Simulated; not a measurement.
`C#CC[SiH2]C` + `BN` → `BN[SiH2]C` + `C#CC`  (ligand exchange at the Si–C bond)

Calculated with an electronic-structure code (gas phase, PBE0-D4/def2-TZVP geometries, no zero-point term in ΔE). CCSD(T)/CBS adds triple-zeta CCSD(T) − MP2 to the extrapolated MP2 energy (def2 sets, frozen cores). This one scheme is used for every species. DFT in def2-TZVPP. One conformer a species, not always the lowest.

`C#CC[SiH2]C`:

```xyz
13

C     0.960    1.782    1.708
C     0.108    1.479    0.917
C    -0.893    1.046   -0.030
Si   -0.816   -0.832   -0.282
C     0.883   -1.350   -0.851
H     1.707    2.070    2.410
H    -0.746    1.539   -0.997
H    -1.896    1.316    0.316
H    -1.168   -1.490    1.004
H    -1.847   -1.194   -1.295
H     1.128   -0.898   -1.815
H     1.635   -1.034   -0.124
H     0.944   -2.435   -0.960
```

`BN`:

```xyz
6

B     0.343   -0.165    0.567
N    -0.353    0.170   -0.583
H    -0.246   -0.219    1.607
H     1.516   -0.392    0.489
H     0.078    0.234   -1.489
H    -1.338    0.373   -0.591
```

`BN[SiH2]C`:

Cartesian coordinates in Å:
```
B -1.697 -1.404 0.062
N -0.994 -0.307 0.567
Si 0.004 0.807 -0.341
C 1.818 0.539 -0.007
H -2.331 -2.098 0.805
H -1.650 -1.632 -1.114
H -1.060 -0.148 1.563
H -0.365 2.195 0.055
H -0.312 0.594 -1.774
H 2.421 1.257 -0.568
H 2.047 0.665 1.054
H 2.121 -0.468 -0.303
```

`C#CC`:

```xyz
7

C    -0.455   -1.425   -0.807
C    -0.134   -0.419   -0.238
C     0.254    0.796    0.451
H    -0.740   -2.317   -1.313
H     1.341    0.862    0.540
H    -0.095    1.678   -0.090
H    -0.170    0.826    1.457
```

```tsv
level	ΔE (kcal/mol)	difference from CCSD(T)/CBS
PBE-D4	-8.3	2.4
r2SCAN-D4	-9.8	0.9
ωB97X-V	-10.3	0.4
PBE	-8.7	2.0
r2SCAN	-10.0	0.7
SCS-MP2/def2-TZVPP	-11.2	-0.5
CCSD(T)/def2-TZVPP	-10.6	0.1
HF/def2-QZVPP	-13.8	-3.1
SCS-MP2/def2-QZVPP	-11.3	-0.6
CCSD/CBS(def2)	-11.2	-0.5
CCSD(T)/CBS	-10.7	0
```

Largest T1 diagnostic among the species: 0.012.

In def2-TZVPP, CCSD(T) changes the Hartree–Fock value by +3.0 kcal/mol (the triples alone add +0.5 kcal/mol) and MP2 changes it by +3.3 kcal/mol.

CCSD(T)/CBS has its own doubt, a few kJ/mol and more with outer-core shells, so smaller differences from it don't rank the levels.

Wall-clock times of runs on species here (6 to 13 atoms): PBE-D4/def2-TZVPP single point (4 runs), 0.7 to 4.6 s each on 2 to 4 threads; r2SCAN-D4/def2-TZVPP single point (4 runs), 1.1 to 8 s each on 2 to 4 threads; wB97X-V/def2-TZVPP single point (4 runs), 1.8 to 11 s each on 2 to 4 threads; PBE0-D4/def2-TZVP relaxation (4 runs), 3.3 to 37 s each on 2 to 4 threads; CCSD(T)/def2-QZVPP single point (2 runs), 17 to 18 s each on 2 threads, plus one NVIDIA H100 GPU for one of the runs; MP2/def2-QZVPP single point, 27 s on 4 threads. The processor was Arm Neoverse V1 (where recorded). Some hosts and some GPUs were shared, so the times are rough. The program was a development build.
